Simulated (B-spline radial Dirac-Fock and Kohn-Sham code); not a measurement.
## Electron momentum distribution of At³²⁺: Compton profiles

System: astatine as At³²⁺, [Kr] 4d10 4f7.

The run's input, task.json:

```json
{"items": [{
  "Z": 85,
  "q": 32,
  "cfg": [[1, 0, 2], [2, 0, 2], [2, 1, 6], [3, 0, 2], [3, 1, 6], [3, 2, 10], [4, 0, 2], [4, 1, 6], [4, 2, 10], [4, 3, 7]],
  "A": 210,
  "rrms": 5.5391,
  "do": ["scatter"],
  "s": [0.0, 0.09, 0.12, 0.14, 0.17, 0.21, 0.26, 0.31, 0.38, 0.47, 0.57, 0.7, 0.86, 1.05, 1.28, 1.57, 1.92, 2.34, 2.86, 3.5, 4.28, 5.23, 6.39],
  "pz": [0, 0.1, 0.14, 0.2, 0.28, 0.4, 0.56, 0.79, 1.1, 1.6, 2.2, 3.2, 4.5, 6.3, 8.9, 13.0, 18.0, 25.0, 36.0, 50.0, 71.0],
  "hv_scatter": [2000, 8047.8, 17479.3, 20000, 30000, 50000, 100000, 200000]
}]}
```

Run with: `python xray_run.py task.json out`

These are calculated numbers from a radial atomic solver; the model is the impulse approximation on configuration-average Dirac-Fock orbitals. pz is in atomic units of momentum; subshell profiles are per electron, for a selection of subshells; open shells are spread over both j values by their weights.

```
  pz   J total   J 3p1/2   J 3p3/2   J 4d3/2   J 4f7/2
   0     2.527    0.0381    0.0416    0.0620    0.0485
0.56     2.519    0.0381    0.0416    0.0620    0.0485
0.79     2.511    0.0381    0.0416    0.0620    0.0485
 1.1     2.497    0.0381    0.0416    0.0620    0.0485
 1.6     2.463    0.0381    0.0416    0.0620    0.0485
 2.2     2.405    0.0380    0.0415    0.0618    0.0485
 3.2     2.263    0.0377    0.0411    0.0605    0.0484
 4.5     1.999    0.0368    0.0397    0.0551    0.0473
 6.3     1.559    0.0341    0.0358    0.0395    0.0421
 8.9     1.021    0.0271    0.0266    0.0158    0.0280
  13    0.5758    0.0141    0.0119   0.00325    0.0101
  18    0.3265   0.00450   0.00336   0.00265   0.00238
  25    0.1632   0.00150   0.00177   0.00152  0.000324
  36   0.06617   0.00131   0.00139  0.000334  2.03e-05
  50   0.02694  0.000688  0.000537  4.82e-05  1.10e-06
  71  0.009985  0.000192  0.000108  4.15e-06    < 1e-6
```

J(0) = 2.527. The 4d5/2 subshell gives the largest part, 15 %.

Mean momentum ⟨p⟩ by subshell (a.u.): 1s1/2 96.3, 2s1/2 34.3, 2p1/2 44.8, 2p3/2 37.7, 3s1/2 17.3, 3p1/2 20.6, 3p3/2 18.4, 3d3/2 22.1, 3d5/2 21.5, 4s1/2 9.55, 4p1/2 10.7, 4p3/2 9.94, 4d3/2 11.2, 4d5/2 10.9, 4f5/2 12.1, 4f7/2 11.9.
